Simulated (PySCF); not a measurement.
Several orderings of computed values.

Each SMILES stands for a single optimised conformer of the isolated species, non-relativistic unless stated. Electronic properties by PySCF.

The conformers computed, where there is a choice (atom-mapped SMILES and torsion angles):
- `[CH3:1]/[N:2]=[CH:3]\[c:4]1[cH:5][c:6]([C:7]#[N:8])[se:9][n:10]1`: N2–C3–C4–C5 -179°
- `[CH3:1][S:2][B:3]1[CH:4]=[CH:5][BH:6][CH:7]=[CH:8]1`: C1–S2–B3–C4 180°
- `[CH3:1][CH2:2][C:3]([CH3:4])=[O:5]`: C1–C2–C3–C4 178°
- `[CH3:1][CH2:2][CH2:3][CH:4]=[O:5]`: C1–C2–C3–C4 179°, C2–C3–C4–O5 -1°
- `[CH2:1]=[CH:2][CH2:3][c:4]1[cH:5][cH:6][cH:7][s:8]1`: C1–C2–C3–C4 -121°, C2–C3–C4–C5 77°

Task: Rank by dipole moment, highest first (PBE0/def2-SVPD at PBE0-D3(BJ)/def2-SVP geometries).
A. `CSB1C=CBC=C1`
B. `C/N=C\c1cc(C#N)[se]n1`
C. `CCC(C)=O`
D. `C[Si](C)(F)F`

Result: C (2.96 D), D (2.68 D), A (2.23 D), B (1.53 D).

Task: Give the two extremes of that set in atomic units.

Result: `C/N=C\c1cc(C#N)[se]n1`: 0.60 au; `CCC(C)=O`: 1.17 au.

Task: Rank by static isotropic polarisability, highest first (PBE0/def2-SVPD at PBE0-D3(BJ)/def2-SVP geometries).
A. `c1c(n[se]c1C#N)/C=N\C`
B. `O=C(CC)C`
C. `CSB1C=CBC=C1`
D. `C[Si](C)(F)F`

Result: A (120.2 au), C (113.0 au), B (53.2 au), D (48.7 au).

Task: Rank by electronic spatial extent ⟨r²⟩ about the centre of nuclear charge, highest first (PBE0/def2-SVPD at PBE0-D3(BJ)/def2-SVP geometries).
A. `C[Si](C)(F)F`
B. `CSB1C=CBC=C1`
C. `C/N=C\c1cc(C#N)[se]n1`
D. `CCC(C)=O`

Result: C (2172 bohr²), B (1309 bohr²), A (529 bohr²), D (487 bohr²).

Task: Rank by smallest rotational constant, lowest first (PBE0-D3(BJ)/def2-SVP).
A. `C/N=C\c1cc(C#N)[se]n1`
B. `c1ccc(CC=C)s1`
C. `CCC(C)=O`
D. `CSB1C=CBC=C1`
E. `C[Si](C)(F)F`
F. `C(CC=O)C`

Result: A (0.469 GHz), D (0.862 GHz), B (0.914 GHz), F (2.287 GHz), C (2.765 GHz), E (3.325 GHz).

Wall time of the runs with 11 to 16 atoms in the input: TDDFT PBE0/def2-SVPD (4 runs), 19 s to 9.2 min each; PBE0-D3(BJ)/def2-SVP geometry optimisation (6 runs), 27 s to 3.7 min each. They ran on one thread of AMD EPYC or Arm Neoverse V2 (where recorded). Each time covers all that its run computed. Some hosts were shared with other jobs, which can slow a run.
